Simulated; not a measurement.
Results of a calculation; reference values are marked as such.
Species: Rf+. Configuration: [Rn] 5f14 7s2 7p1 (not the ground configuration). Code: a radial shooting solver on a logarithmic mesh with Libxc functionals. Model: Dirac Kohn-Sham, PBEsol, spin-unpolarised, spherical densities, finite nucleus; open shells fill j = l - 1/2 first; Fermi nuclear charge, rms radius 5.95 fm (estimated from 0.836 A^(1/3) + 0.57 fm).

Radial electron density D(r) = 4 pi r^2 rho(r):

```
   r/bohr * D(r) (the largest magnitude, 207, reaches the edge; | marks zero)
 0.001485 |                  *
 0.002045 |                        *
 0.002816 |                                *
 0.003879 |                                       *
 0.005341 |                                            *
 0.007356 |                                              *
  0.01013 |                                           *
  0.01395 |                                       *
  0.01921 |                                         *
  0.02646 |                                                  *
  0.03643 |                                                      *
  0.05017 |                                               *
   0.0691 |                                             *
  0.09439 |                                                      *
     0.13 |                                             *
    0.179 |                                    *
   0.2465 |                                         *
   0.3395 |                         *
   0.4675 |               *
   0.6439 |              *
   0.8867 |        *
    1.221 |    *
    1.682 | *
    2.316 |*
    3.189 *
    4.392 *
    6.048 *
    8.329 *
```

D(r) has 5 maxima, at r = 0.00679, 0.0350, 0.0990, 0.239, 0.540 bohr, and minima at 0.0151, 0.0613, 0.173, 0.491 bohr, inside which lie 2.16, 10.69, 30.41, 64.08 electrons.

The calculation behind this took 0.3 s (wall time) on one thread (processor not recorded).
